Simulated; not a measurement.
Input (B3LYP-D3(BJ)/def2-TZVP):

Input:
```yaml
crystal:
  periodic: [false, false, false]
  atoms:
    - {symbol: O, position_ang: [-1.15161499, -0.07022744, 0.13970715]}
    - {symbol: H, position_ang: [-0.08967288, -0.05079669, -0.00592283]}
    - {symbol: H, position_ang: [-1.49646346, 0.62980952, 0.72351125]}
    - {symbol: H, position_ang: [-1.54047564, -0.93729943, 0.35255106]}
    - {symbol: O, position_ang: [1.31227691, 0.15945957, -0.17069134]}
    - {symbol: H, position_ang: [1.84131658, -0.35557039, -0.82226602]}
basis:
  gaussian:
    orbitals: def2-TZVP
hamiltonian:
  xc: b3lyp
  dispersion: d3bj
total_charge: 1
magnetization: {spin_polarized: true, initial_magnetization: 1}
phonons: {temperatures: {t_min: 298.15, t_max: 298.15, t_step: 100}}
```

Output:

```
Functional definition: B3LYP
integrals: 0.01 GiB planned
478 factors; their error is unknown
mean field: 0.21 GiB planned
mean field evaluation 1: about -4138.2374 eV, gradient 6.6e1 eV
mean field evaluation 2: about -4126.9555 eV, gradient 8.5e1 eV
mean field evaluation 4: about -4150.8637 eV, gradient 4.5e0 eV
mean field evaluation 8: about -4150.9269 eV, gradient 5.1e-2 eV
mean field evaluation 16: about -4150.9286 eV, gradient 5.7e-4 eV
mean field evaluation 32: about -4150.5767 eV, gradient 6.0e0 eV
mean field -4150.92857333 eV, -152.5438114693 hartree, gradient 5.7e-6 eV, S^2 0.752713; 2 other end points of the search recorded, 0 dependent functions left out
the calculation of the forces begins
reference -4150.92873581 eV, -152.5438174404 hartree; 10, 9 occupied and 76, 77 virtual orbitals, 478 factors
these checks for a lower state are left out or cut short: stability, starts, cluster_reference, orbital_swaps, neighbouring_geometries, increment
integrals: 0.01 GiB planned
478 factors; their error is unknown
mean field: 0.21 GiB planned
mean field -4150.92841372 eV, -152.5438056039 hartree, gradient 1.4e-6 eV, S^2 0.752710; 0 other end points of the search recorded, 0 dependent functions left out
the calculation of the forces begins
reference -4150.92857621 eV, -152.5438115754 hartree; 10, 9 occupied and 76, 77 virtual orbitals, 478 factors
these checks for a lower state are left out or cut short: stability, starts, cluster_reference, orbital_swaps, neighbouring_geometries, increment
integrals: 0.01 GiB planned
478 factors; their error is unknown
mean field: 0.21 GiB planned
mean field -4150.92844387 eV, -152.5438067120 hartree, gradient 1.1e-6 eV, S^2 0.752717; 0 other end points of the search recorded, 0 dependent functions left out
the calculation of the forces begins
reference -4150.92860635 eV, -152.5438126829 hartree; 10, 9 occupied and 76, 77 virtual orbitals, 478 factors
these checks for a lower state are left out or cut short: stability, starts, cluster_reference, orbital_swaps, neighbouring_geometries, increment
integrals: 0.01 GiB planned
478 factors; their error is unknown
mean field: 0.21 GiB planned
mean field -4150.92835386 eV, -152.5438034040 hartree, gradient 1.9e-6 eV, S^2 0.752714; 0 other end points of the search recorded, 0 dependent functions left out
the calculation of the forces begins
reference -4150.92851636 eV, -152.5438093759 hartree; 10, 9 occupied and 76, 77 virtual orbitals, 478 factors
these checks for a lower state are left out or cut short: stability, starts, cluster_reference, orbital_swaps, neighbouring_geometries, increment
integrals: 0.01 GiB planned
478 factors; their error is unknown
mean field: 0.21 GiB planned
mean field -4150.92835379 eV, -152.5438034015 hartree, gradient 1.6e-6 eV, S^2 0.752713; 0 other end points of the search recorded, 0 dependent functions left out
the calculation of the forces begins
reference -4150.92851626 eV, -152.5438093720 hartree; 10, 9 occupied and 76, 77 virtual orbitals, 478 factors
these checks for a lower state are left out or cut short: stability, starts, cluster_reference, orbital_swaps, neighbouring_geometries, increment
integrals: 0.01 GiB planned
478 factors; their error is unknown
mean field: 0.21 GiB planned
mean field evaluation 64: about -4150.9271 eV, gradient 1.5e-4 eV
mean field -4150.92850363 eV, -152.5438089080 hartree, gradient 1.0e-6 eV, S^2 0.752714; 0 other end points of the search recorded, 0 dependent functions left out
the calculation of the forces begins
reference -4150.92866603 eV, -152.5438148763 hartree; 10, 9 occupied and 76, 77 virtual orbitals, 478 factors
these checks for a lower state are left out or cut short: stability, starts, cluster_reference, orbital_swaps, neighbouring_geometries, increment
[...]
mean field -4150.92845392 eV, -152.5438070811 hartree, gradient 1.1e-6 eV, S^2 0.752713; 0 other end points of the search recorded, 0 dependent functions left out
the calculation of the forces begins
reference -4150.92861645 eV, -152.5438130540 hartree; 10, 9 occupied and 76, 77 virtual orbitals, 478 factors
these checks for a lower state are left out or cut short: stability, starts, cluster_reference, orbital_swaps, neighbouring_geometries, increment
integrals: 0.01 GiB planned
478 factors; their error is unknown
mean field: 0.21 GiB planned
mean field evaluation 192: about -4150.9286 eV, gradient 8.8e-5 eV
mean field -4150.92856345 eV, -152.5438111062 hartree, gradient 1.3e-6 eV, S^2 0.752713; 0 other end points of the search recorded, 0 dependent functions left out
the calculation of the forces begins
reference -4150.92872596 eV, -152.5438170784 hartree; 10, 9 occupied and 76, 77 virtual orbitals, 478 factors
these checks for a lower state are left out or cut short: stability, starts, cluster_reference, orbital_swaps, neighbouring_geometries, increment
integrals: 0.01 GiB planned
478 factors; their error is unknown
mean field: 0.21 GiB planned
mean field -4150.92855877 eV, -152.5438109343 hartree, gradient 1.2e-6 eV, S^2 0.752713; 0 other end points of the search recorded, 0 dependent functions left out
the calculation of the forces begins
reference -4150.92872122 eV, -152.5438169044 hartree; 10, 9 occupied and 76, 77 virtual orbitals, 478 factors
these checks for a lower state are left out or cut short: stability, starts, cluster_reference, orbital_swaps, neighbouring_geometries, increment
integrals: 0.01 GiB planned
478 factors; their error is unknown
mean field: 0.21 GiB planned
mean field -4150.92853226 eV, -152.5438099601 hartree, gradient 2.0e-6 eV, S^2 0.752711; 0 other end points of the search recorded, 0 dependent functions left out
the calculation of the forces begins
reference -4150.92869475 eV, -152.5438159315 hartree; 10, 9 occupied and 76, 77 virtual orbitals, 478 factors
these checks for a lower state are left out or cut short: stability, starts, cluster_reference, orbital_swaps, neighbouring_geometries, increment
integrals: 0.01 GiB planned
478 factors; their error is unknown
mean field: 0.21 GiB planned
mean field -4150.92849474 eV, -152.5438085813 hartree, gradient 1.9e-6 eV, S^2 0.752716; 0 other end points of the search recorded, 0 dependent functions left out
the calculation of the forces begins
reference -4150.92865722 eV, -152.5438145522 hartree; 10, 9 occupied and 76, 77 virtual orbitals, 478 factors
these checks for a lower state are left out or cut short: stability, starts, cluster_reference, orbital_swaps, neighbouring_geometries, increment
integrals: 0.01 GiB planned
478 factors; their error is unknown
mean field: 0.21 GiB planned
mean field -4150.92853113 eV, -152.5438099188 hartree, gradient 1.8e-6 eV, S^2 0.752718; 0 other end points of the search recorded, 0 dependent functions left out
the calculation of the forces begins
reference -4150.92869365 eV, -152.5438158911 hartree; 10, 9 occupied and 76, 77 virtual orbitals, 478 factors
these checks for a lower state are left out or cut short: stability, starts, cluster_reference, orbital_swaps, neighbouring_geometries, increment
integrals: 0.01 GiB planned
478 factors; their error is unknown
mean field: 0.21 GiB planned
mean field evaluation 224: about -4150.9270 eV, gradient 2.6e-1 eV
mean field -4150.92852964 eV, -152.5438098640 hartree, gradient 1.3e-6 eV, S^2 0.752709; 0 other end points of the search recorded, 0 dependent functions left out
the calculation of the forces begins
reference -4150.92869209 eV, -152.5438158339 hartree; 10, 9 occupied and 76, 77 virtual orbitals, 478 factors
these checks for a lower state are left out or cut short: stability, starts, cluster_reference, orbital_swaps, neighbouring_geometries, increment
integrals: 0.01 GiB planned
478 factors; their error is unknown
mean field: 0.21 GiB planned
mean field -4150.92850440 eV, -152.5438089361 hartree, gradient 2.2e-6 eV, S^2 0.752719; 0 other end points of the search recorded, 0 dependent functions left out
the calculation of the forces begins
reference -4150.92866693 eV, -152.5438149090 hartree; 10, 9 occupied and 76, 77 virtual orbitals, 478 factors
these checks for a lower state are left out or cut short: stability, starts, cluster_reference, orbital_swaps, neighbouring_geometries, increment
integrals: 0.01 GiB planned
478 factors; their error is unknown
mean field: 0.21 GiB planned
mean field -4150.92851435 eV, -152.5438093021 hartree, gradient 1.1e-6 eV, S^2 0.752708; 0 other end points of the search recorded, 0 dependent functions left out
the calculation of the forces begins
reference -4150.92867679 eV, -152.5438152715 hartree; 10, 9 occupied and 76, 77 virtual orbitals, 478 factors
these checks for a lower state are left out or cut short: stability, starts, cluster_reference, orbital_swaps, neighbouring_geometries, increment
integrals: 0.01 GiB planned
478 factors; their error is unknown
mean field: 0.21 GiB planned
mean field -4150.92854386 eV, -152.5438103865 hartree, gradient 1.7e-6 eV, S^2 0.752718; 0 other end points of the search recorded, 0 dependent functions left out
the calculation of the forces begins
reference -4150.92870638 eV, -152.5438163591 hartree; 10, 9 occupied and 76, 77 virtual orbitals, 478 factors
these checks for a lower state are left out or cut short: stability, starts, cluster_reference, orbital_swaps, neighbouring_geometries, increment
integrals: 0.01 GiB planned
478 factors; their error is unknown
mean field: 0.21 GiB planned
mean field evaluation 256: about -4150.9285 eV, gradient 4.3e-3 eV
mean field -4150.92851482 eV, -152.5438093193 hartree, gradient 1.3e-6 eV, S^2 0.752709; 0 other end points of the search recorded, 0 dependent functions left out
the calculation of the forces begins
reference -4150.92867726 eV, -152.5438152890 hartree; 10, 9 occupied and 76, 77 virtual orbitals, 478 factors
these checks for a lower state are left out or cut short: stability, starts, cluster_reference, orbital_swaps, neighbouring_geometries, increment
integrals: 0.01 GiB planned
478 factors; their error is unknown
mean field: 0.21 GiB planned
mean field -4150.92853333 eV, -152.5438099994 hartree, gradient 2.2e-6 eV, S^2 0.752709; 0 other end points of the search recorded, 0 dependent functions left out
the calculation of the forces begins
reference -4150.92869578 eV, -152.5438159693 hartree; 10, 9 occupied and 76, 77 virtual orbitals, 478 factors
these checks for a lower state are left out or cut short: stability, starts, cluster_reference, orbital_swaps, neighbouring_geometries, increment
integrals: 0.01 GiB planned
478 factors; their error is unknown
mean field: 0.21 GiB planned
mean field -4150.92853519 eV, -152.5438100680 hartree, gradient 1.7e-6 eV, S^2 0.752718; 0 other end points of the search recorded, 0 dependent functions left out
the calculation of the forces begins
reference -4150.92869771 eV, -152.5438160405 hartree; 10, 9 occupied and 76, 77 virtual orbitals, 478 factors
these checks for a lower state are left out or cut short: stability, starts, cluster_reference, orbital_swaps, neighbouring_geometries, increment
integrals: 0.01 GiB planned
478 factors; their error is unknown
mean field: 0.21 GiB planned
mean field -4150.92850703 eV, -152.5438090329 hartree, gradient 1.7e-6 eV, S^2 0.752708; 0 other end points of the search recorded, 0 dependent functions left out
the calculation of the forces begins
reference -4150.92866945 eV, -152.5438150019 hartree; 10, 9 occupied and 76, 77 virtual orbitals, 478 factors
these checks for a lower state are left out or cut short: stability, starts, cluster_reference, orbital_swaps, neighbouring_geometries, increment
integrals: 0.01 GiB planned
478 factors; their error is unknown
mean field: 0.21 GiB planned
mean field -4150.92851637 eV, -152.5438093763 hartree, gradient 2.2e-6 eV, S^2 0.752719; 0 other end points of the search recorded, 0 dependent functions left out
the calculation of the forces begins
reference -4150.92867892 eV, -152.5438153496 hartree; 10, 9 occupied and 76, 77 virtual orbitals, 478 factors
Total energy: -4150.99614218 eV, -152.5462945790 hartree
Atom 0 at    -1.151615    -0.070227     0.139707 Å, force     0.000047    -0.000099     0.000357 eV/Å
Atom 1 at    -0.089673    -0.050797    -0.005923 Å, force    -0.000171     0.000418    -0.000276 eV/Å
Atom 2 at    -1.496463     0.629810     0.723511 Å, force     0.000048    -0.000311    -0.000125 eV/Å
Atom 3 at    -1.540476    -0.937299     0.352551 Å, force     0.000126     0.000214    -0.000051 eV/Å
Atom 4 at     1.312277     0.159460    -0.170691 Å, force    -0.000230    -0.000025     0.000148 eV/Å
Atom 5 at     1.841317    -0.355570    -0.822266 Å, force     0.000180    -0.000196    -0.000053 eV/Å
Dipole moment:    -0.361030    -0.318048     0.098066 e Å
Vibrations: 118.43 380.30 404.83 488.88 608.57 964.31 1605.20 1677.62 2149.42 3597.86 3665.63 3741.87 cm⁻¹, zero-point energy 1.202828 eV
```

It need not be the lowest isomer of its formula.
